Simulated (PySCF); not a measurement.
## UHF on Po²⁺ (polonium, charge +2)

Configuration: [Xe] 4f14 5d10 6s2 6p2, high-spin 3P determinant. Calculation: PySCF 2.14, in aug-cc-pwCVDZ-PP with ECP60MDF; a scalar-relativistic core potential.

```json
{"Total energy": "-235.812892 hartree", "One-electron energy": "-396.6323 hartree", "Hartree (Coulomb) energy": "177.5574 hartree", "Exchange energy": "-16.7380 hartree", "⟨S²⟩": "2.0066", "⟨L²⟩": "2.015", "Sum of ⟨r⟩": "28.17 bohr", "Sum of ⟨r²⟩": "46.19 bohr²", "Traceless quadrupole moment −½Σ⟨3z² − r²⟩ along its main axis": "2.84 e·bohr²"}
```

```json
{"shell": "5s α", "electrons": "1", "mean orbital energy (hartree)": "-7.92192", "spread (hartree)": "0", "rms radius, mean of both spins (bohr)": "0.875"}
{"shell": "5s β", "electrons": "1", "mean orbital energy (hartree)": "-7.90637", "spread (hartree)": "0", "rms radius, mean of both spins (bohr)": "0.875"}
{"shell": "5p α", "electrons": "3", "mean orbital energy (hartree)": "-5.35669", "spread (hartree)": "0.00756", "rms radius, mean of both spins (bohr)": "0.990"}
{"shell": "5p β", "electrons": "3", "mean orbital energy (hartree)": "-5.34426", "spread (hartree)": "0.02660", "rms radius, mean of both spins (bohr)": "0.990"}
{"shell": "5d α", "electrons": "5", "mean orbital energy (hartree)": "-2.24253", "spread (hartree)": "0.01782", "rms radius, mean of both spins (bohr)": "1.25"}
{"shell": "5d β", "electrons": "5", "mean orbital energy (hartree)": "-2.22743", "spread (hartree)": "0.03160", "rms radius, mean of both spins (bohr)": "1.25"}
{"shell": "6s α", "electrons": "1", "mean orbital energy (hartree)": "-1.48816", "spread (hartree)": "0", "rms radius, mean of both spins (bohr)": "2.14"}
{"shell": "6s β", "electrons": "1", "mean orbital energy (hartree)": "-1.31931", "spread (hartree)": "0", "rms radius, mean of both spins (bohr)": "2.14"}
{"shell": "6p α", "electrons": "2", "mean orbital energy (hartree)": "-0.95254", "spread (hartree)": "0", "rms radius, mean of both spins (bohr)": "2.65"}
```

Energies and moments cover only the electrons outside the core potential. Spin-orbit coupling is strong in this species (close to jj coupling), so the high-spin LS determinant is a model state, not a physical level.
